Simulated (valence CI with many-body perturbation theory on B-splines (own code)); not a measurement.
Mt⁵⁺: calculated level list

Calculated by relativistic CI+MBPT: four valence electrons over a frozen Dirac-Fock core [Rn] 5f14, a basis of 7 s, 7 p, 8 d, 6 f, 4 g, 1 h functions for each j, with the one-electron correlation potential Σ1 (screened to all orders), the two-electron term Σ2, the three-electron term Σ3, Breit, model QED; selected single and double excitations, second order for the rest, scaled by the run's own slope (own B-spline code, finite nucleus).

No measured levels were compared; by estimate terms of the open shell hold to 2 to 4 % of their energy, and close levels can change places; different configurations can be misplaced against each other by 1,000 to 8,000 cm⁻¹. Among the levels kept, up to 320 cm⁻¹ of a level comes from second order outside the variational space, and about a tenth of that is noise between levels of different J, which matters for small intervals. The start configuration was taken from a lighter ion of the sequence.

Levels 91 to 135 of 207, with energies above the lowest level, (6d3/2^4) J=0. "Leading %" is the weight of the configuration and term that name the level; weights of strongly mixed levels are sums over their largest components and can fall short. In the jj column 3d3/2^4 stands for four electrons in 3d with j = 3/2. Lifetimes count E1, E2, E3, M1 and M2 decay at the calculated energies, and are blank where another channel may lead or the interval is too uncertain; long ones can be off by a factor of two.

| No. | Configuration | Term | J | E (cm⁻¹) | Leading % | Lifetime | Leading jj | Second component |
| --- | --- | --- | --- | --- | --- | --- | --- | --- |
| 91 | 6d2.7s2 | 1G | 4 | 168650 | 49 | 307 μs | 6d5/2^2 7s^2 (83 %) | 45 % 6d2.7s2 3F |
| 92 | 6d3.7p | 5P° | 2 | 169840 | 22 | 306 ps | 6d3/2^2 6d5/2 7p1/2 (60 %) | 20 % 6d3.7p 3P° |
| 93 | 6d3.7p | 3D° | 3 | 171330 | 24 | 350 ps | 6d3/2^2 6d5/2 7p1/2 (60 %) | 16 % 6d3.7p 5D° |
| 94 | 6d2.7s.7p | 5G° | 2 | 172890 | 41 | 708 ps | 6d3/2^2 7s 7p1/2 (66 %) | 21 % 6d2.7s.7p 3F° |
| 95 | 6d3.7p | 3H° | 4 | 173900 | 31 | 429 ps | 6d3/2 6d5/2^2 7p1/2 (90 %) | 27 % 6d3.7p 5G° |
| 96 | 6d3.7p | 3G° | 3 | 174470 | 20 | 318 ps | 6d3/2 6d5/2^2 7p1/2 (76 %) | 16 % 6d3.7p 5F° |
| 97 | 6d2.7s2 | 3P | 2 | 176190 | 43 | 91.4 μs | 6d5/2^2 7s^2 (88 %) | 42 % 6d2.7s2 1D |
| 98 | 6d3.7p | 5D° | 0 | 176840 | 44 | 414 ps | 6d3/2 6d5/2^2 7p1/2 (82 %) | 21 % 6d3.7p 1S° |
| 99 | 6d3.7p | 3I° | 5 | 178030 | 32 | 416 ps | 6d3/2 6d5/2^2 7p1/2 (90 %) | 20 % 6d3.7p 3G° |
| 100 | 6d3.7p | 3D° | 1 | 178350 | 39 | 373 ps | 6d3/2 6d5/2^2 7p1/2 (88 %) | 36 % 6d3.7p 5D° |
| 101 | 6d2.7s.7p | 5G° | 3 | 179900 | 21 | 510 ps | 6d3/2^2 7s 7p1/2 (56 %) | 8 % 6d2.7s.7p 3G° |
| 102 | 6d3.7p | 3H° | 4 | 180270 | 28 | 240 ps | 6d3/2 6d5/2^2 7p1/2 (88 %) | 24 % 6d3.7p 5D° |
| 103 | 6d3.7p | 3F° | 2 | 181100 | 19 | 481 ps | 6d3/2 6d5/2^2 7p1/2 (69 %) | 13 % 6d2.7s.7p 5G° |
| 104 | 6d2.7s.7p | 5F° | 1 | 182750 | 14 | 245 ps | 6d3/2^2 7s 7p1/2 (33 %) | 12 % 6d3.7p 3P° |
| 105 | 6d3.7p | 3F° | 2 | 183740 | 14 | 308 ps | 6d3/2 6d5/2^2 7p1/2 (56 %) | 12 % 6d3.7p 1D° |
| 106 | 6d3.7p | 3P° | 0 | 183860 | 50 | 98.3 ps | 6d3/2^3 7p3/2 (86 %) | 43 % 6d3.7p 5D° |
| 107 | 6d3.7p | 3P° | 2 | 184920 | 26 | 295 ps | 6d3/2 6d5/2^2 7p1/2 (38 %) | 15 % 6d3.7p 3D° |
| 108 | 6d3.7p | 3I° | 6 | 185820 | 40 | 381 ps | 6d3/2 6d5/2^2 7p1/2 (97 %) | 31 % 6d3.7p 3H° |
| 109 | 6d3.7p | 5P° | 1 | 186670 | 19 | 152 ps | 6d3/2 6d5/2^2 7p1/2 (56 %) | 15 % 6d3.7p 5D° |
| 110 | 6d3.7p | 3G° | 3 | 188170 | 18 | 133 ps | 6d3/2^3 7p3/2 (48 %) | 18 % 6d3.7p 1F° |
| 111 | 6d3.7p | 3G° | 5 | 188610 | 49 | 237 ps | 6d3/2 6d5/2^2 7p1/2 (93 %) | 24 % 6d3.7p 3H° |
| 112 | 6d3.7p | 3G° | 3 | 188810 | 32 | 147 ps | 6d3/2 6d5/2^2 7p1/2 (47 %) | 14 % 6d3.7p 3F° |
| 113 | 6d2.7s.7p | 5F° | 1 | 189390 | 27 | 100 ps | 6d3/2^2 7s 7p1/2 (46 %) | 21 % 6d3.7p 5F° |
| 114 | 6d3.7p | 3D° | 2 | 190090 | 31 | 103 ps | 6d3/2^3 7p3/2 (59 %) | 15 % 6d3.7p 5D° |
| 115 | 6d3.7p | 3G° | 4 | 190750 | 29 | 329 ps | 6d3/2 6d5/2^2 7p1/2 (82 %) | 23 % 6d3.7p 1G° |
| 116 | 6d3.7p | 3F° | 3 | 191540 | 30 | 281 ps | 6d3/2 6d5/2^2 7p1/2 (65 %) | 16 % 6d3.7p 3D° |
| 117 | 6d3.7p | 3D° | 3 | 193850 | 21 | 281 ps | 6d3/2 6d5/2^2 7p1/2 (67 %) | 12 % 6d2.7s.7p 5G° |
| 118 | 6d2.7s.7p | 5F° | 2 | 194910 | 22 | 164 ps | 6d3/2 6d5/2^2 7p1/2 (29 %) | 14 % 6d2.7s.7p 3D° |
| 119 | 6d2.7s2 | 1S | 0 | 195780 | 74 | 13.0 μs | 6d5/2^2 7s^2 (87 %) | 18 % 6d2.7s2 3P |
| 120 | 6d2.7s.7p | 5D° | 0 | 195970 | 65 | 204 ps | 6d3/2^2 7s 7p1/2 (74 %) | 23 % 6d2.7s.7p 3P° |
| 121 | 6d3.7p | 3F° | 2 | 199700 | 31 | 270 ps | 6d3/2 6d5/2^2 7p1/2 (55 %) | 17 % 6d3.7p 3D° |
| 122 | 6d2.7s.7p | 5D° | 1 | 200070 | 18 | 242 ps | 6d3/2^2 7s 7p1/2 (38 %) | 11 % 6d3.7p 3D° |
| 123 | 6d3.7p | 5D° | 4 | 201520 | 15 | 329 ps | 6d5/2^3 7p1/2 (40 %) | 13 % 6d2.7s.7p 5G° |
| 124 | 6d2.7s.7p | 5F° | 3 | 202090 | 22 | 390 ps | 6d3/2 6d5/2 7s 7p1/2 (59 %) | 16 % 6d2.7s.7p 5D° |
| 125 | 6d2.7s.7p | 5D° | 1 | 202360 | 29 | 176 ps | 6d3/2^2 7s 7p1/2 (28 %) | 11 % 6d3.7p 3P° |
| 126 | 6d3.7p | 5D° | 1 | 204230 | 38 | 112 ps | 6d3/2^2 6d5/2 7p3/2 (86 %) | 23 % 6d3.7p 3D° |
| 127 | 6d3.7p | 3F° | 4 | 204630 | 24 | 181 ps | 6d5/2^3 7p1/2 (43 %) | 23 % 6d3.7p 5F° |
| 128 | 6d3.7p | 5G° | 5 | 204930 | 19 | 355 ps | 6d5/2^3 7p1/2 (72 %) | 17 % 6d3.7p 3I° |
| 129 | 6d3.7p | 5D° | 2 | 205740 | 22 | 137 ps | 6d3/2^2 6d5/2 7p3/2 (66 %) | 12 % 6d3.7p 3F° |
| 130 | 6d2.7s.7p | 5G° | 4 | 206500 | 30 | 169 ps | 6d3/2 6d5/2 7s 7p1/2 (48 %) | 15 % 6d3.7p 5G° |
| 131 | 6d3.7p | 3F° | 2 | 207040 | 17 | 217 ps | 6d3/2^2 6d5/2 7p3/2 (43 %) | 12 % 6d3.7p 5D° |
| 132 | 6d3.7p | 5F° | 3 | 207100 | 32 | 93.2 ps | 6d3/2^2 6d5/2 7p3/2 (82 %) | 28 % 6d3.7p 3G° |
| 133 | 6d3.7p | 5D° | 0 | 208620 | 41 | 98.5 ps | 6d3/2^2 6d5/2 7p3/2 (90 %) | 37 % 6d3.7p 3P° |
| 134 | 6d2.7s.7p | 5P° | 1 | 209570 | 27 | 208 ps | 6d3/2 6d5/2 7s 7p1/2 (54 %) | 14 % 6d2.7s.7p 5D° |
| 135 | 6d3.7p | 3D° | 3 | 209620 | 20 | 109 ps | 6d3/2^2 6d5/2 7p3/2 (74 %) | 17 % 6d3.7p 5P° |

Where two levels of one J and parity lie close, their mixing, g and order are uncertain.

Run time: the calculation behind this took 6.3 min of wall time on one thread of Intel Xeon at 2.3 GHz. The host was shared with other jobs, which can slow a run.
